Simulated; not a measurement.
The numbers below are computed, except where a source is named.
Es14+, 85 electrons, occupied as [Hg] 5f4 6p1. Level of theory: scalar-relativistic Kohn-Sham, SCAN, spin-polarised, spherical densities, finite nucleus; open shells are filled with parallel spins first (spin-orbit coupling, left out, can overturn this in heavy ions); meta-GGA in the generalised Kohn-Sham scheme; Fermi nuclear charge, rms radius 5.85 fm (estimated from 0.836 A^(1/3) + 0.57 fm) (a radial shooting solver on a logarithmic mesh with Libxc functionals).

Radial electron density D(r) = 4 pi r^2 rho(r):

| r (bohr) | D(r) (e/bohr) | spin D(r) |
|---|---|---|
| 0.001585 | 55.32 | -0.000357 |
| 0.002097 | 73.53 | -0.000385 |
| 0.002797 | 95.06 | -0.000282 |
| 0.003701 | 116.6 | 0.000138 |
| 0.004936 | 135.5 | 0.00130 |
| 0.006531 | 145.9 | 0.00387 |
| 0.008711 | 144.7 | 0.00918 |
| 0.01153 | 134.6 | 0.0184 |
| 0.01537 | 127.4 | 0.0324 |
| 0.02034 | 139.3 | 0.0471 |
| 0.02691 | 171.8 | 0.0521 |
| 0.0359 | 198.4 | 0.0336 |
| 0.0475 | 186.1 | 0.00510 |
| 0.06335 | 158.9 | 0.0418 |
| 0.08382 | 173.5 | 0.237 |
| 0.1118 | 193.5 | 0.629 |
| 0.1479 | 150.0 | 1.23 |
| 0.1973 | 124.7 | 1.87 |
| 0.261 | 144.6 | 1.40 |
| 0.3482 | 102.0 | 0.0300 |
| 0.4606 | 54.69 | 1.19 |
| 0.6144 | 47.64 | 4.51 |
| 0.8129 | 32.18 | 5.84 |
| 1.076 | 14.03 | 4.66 |
| 1.435 | 4.042 | 2.02 |
| 1.898 | 0.5380 | 0.338 |
| 2.532 | 0.01824 | 0.0137 |
| 3.35 | 0.0001251 | 0.000107 |

D(r) has 4 maxima, at r = 0.00731, 0.0380, 0.107, 0.261 bohr, and minima at 0.0154, 0.0670, 0.187 bohr, inside which lie 1.82, 10.73, 30.15 electrons.

Run time: the run behind this took 0.38 s of wall time on one thread (processor not recorded).
